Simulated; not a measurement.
Mo2+, 40 electrons, occupied as [Kr] 4d4.

Method: Dirac Kohn-Sham, PBE, spin-unpolarised, spherical densities, finite nucleus; open shells are shared between the two j in proportion to 2j + 1; Fermi nuclear charge, rms radius 4.4091 fm; computed with a radial shooting solver on a logarithmic mesh with Libxc functionals.

Energy parts (eV):
part                       energy
total                 -110160.497
kinetic                114225.913
electron-nucleus      -265428.040
Hartree                 44394.009
exchange-correlation    -3352.379

Orbitals (lengths in bohr, moments of r in powers of bohr; <r^-3> diverges for s and p1/2):
| orbital | occ. | eigenvalue (eV) | <1/r> | <r^-3> | <r^4> | small-component weight |
|---|---|---|---|---|---|---|
| 1s1/2 | 2 | -19831.12 | 43.55 | - | 7.208e-06 | 2.35e-02 |
| 2s1/2 | 2 | -2816.286 | 9.913 | - | 0.001334 | 4.81e-03 |
| 2p1/2 | 2 | -2592.316 | 9.889 | - | 0.0008860 | 4.82e-03 |
| 2p3/2 | 4 | -2485.755 | 9.416 | 2397 | 0.0009920 | 4.66e-03 |
| 3s1/2 | 2 | -494.8354 | 3.391 | - | 0.06878 | 1.28e-03 |
| 3p1/2 | 2 | -409.6060 | 3.289 | - | 0.07129 | 1.23e-03 |
| 3p3/2 | 4 | -392.0606 | 3.176 | 399.9 | 0.07834 | 1.19e-03 |
| 3d3/2 | 4 | -241.4219 | 2.987 | 58.33 | 0.08199 | 1.07e-03 |
| 3d5/2 | 6 | -238.1000 | 2.957 | 55.61 | 0.08453 | 1.06e-03 |
| 4s1/2 | 2 | -82.7161 | 1.238 | - | 2.885 | 2.90e-04 |
| 4p1/2 | 2 | -58.4514 | 1.118 | - | 4.406 | 2.44e-04 |
| 4p3/2 | 4 | -55.9348 | 1.085 | 57.46 | 4.858 | 2.34e-04 |
| 4d3/2 | 1.6 | -20.9749 | 0.7737 | 4.533 | 23.18 | 1.28e-04 |
| 4d5/2 | 2.4 | -20.7244 | 0.7661 | 4.294 | 24.03 | 1.25e-04 |
| 5s1/2 | 0 | -17.6996 | 0.4384 | - | 139.0 | 4.89e-05 |
| 5p1/2 | 0 | -12.8811 | 0.3672 | - | 275.1 | 3.57e-05 |
| 5p3/2 | 0 | -12.5966 | 0.3596 | 6.546 | 295.7 | 3.46e-05 |

The highest occupied level is 4d5/2 at -20.724 eV. For comparison, the ionisation energy in NIST's Atomic Spectra Database is 27.1 eV (semi-empirical). In exact Kohn-Sham theory the highest level is minus the ionisation energy, but local and semilocal functionals leave it too shallow, through self-interaction and a potential that decays too fast; potentials with the right tail come closer. The electron density at the nucleus is 9.086e+04 e/bohr^3.

Beside tabulated values, note that spin-unpolarised runs miss the spin-polarisation part of the exchange energy of open shells.

Cost: the calculation behind this took 0.17 s (wall time) on one thread (processor not recorded).
